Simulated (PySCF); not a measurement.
Cartesian coordinates in Å; atom numbers follow the order of the lines, from 1:
```xyz
5

Cu    0.2302    0.0930   -0.0820
C     0.2313    0.1049    1.7439
O     0.2219    0.1090    2.8744
S     0.2832    0.1023   -2.2206
H    -0.9667   -0.4093   -2.3157
```

Computed data (PySCF): coordinates at the PBE0-D3(BJ)/def2-SVP level, shieldings: GIAO B3LYP/pcSseg-1 (pcSseg-2 on Cu). No solvent, single conformer, non-relativistic Hamiltonian.

Scale: ¹³C, ¹H against TMS; ¹⁷O against H2O; ³³S against CS2 (reference shieldings calculated alike).

| atoms | nucleus | count | δ (ppm) |
| --- | --- | --- | --- |
| C2 | ¹³C | 1 | 170.1 |
| O3 | ¹⁷O | 1 | ? |
| S4 | ³³S | 1 | -233 |
| H5 | ¹H | 1 | ? |

Question: Fill in the missing shifts.

Answer: 
- H5: -0.33 ppm, hydrogen on a sulfur bonded to Cu
- O3: 376.6 ppm, oxygen bonded to C

OH/NH shifts are gas-phase values; hydrogen bonding in solution moves them, usually downfield. Shifts are as computed, not scaled to solution data. Of 1211 compounds with measured shifts, 218 miss one by over three times the rms of a fit or turn the order of signals round; such compounds aren't used in these exercises. Unscaled 17O shifts of doubly bonded oxygen tend to come out too high, by tens of ppm or more. Experimental scales use liquid or dissolved standards, which lie at an offset from isolated H2O (liquid H2O: subtract about 36 ppm).

Time and hardware: the B3LYP/pcSseg-1 Cu:pcSseg-2 NMR shielding run behind this (5 atoms in its input) took 7.5 s of wall time on one thread (processor not recorded).
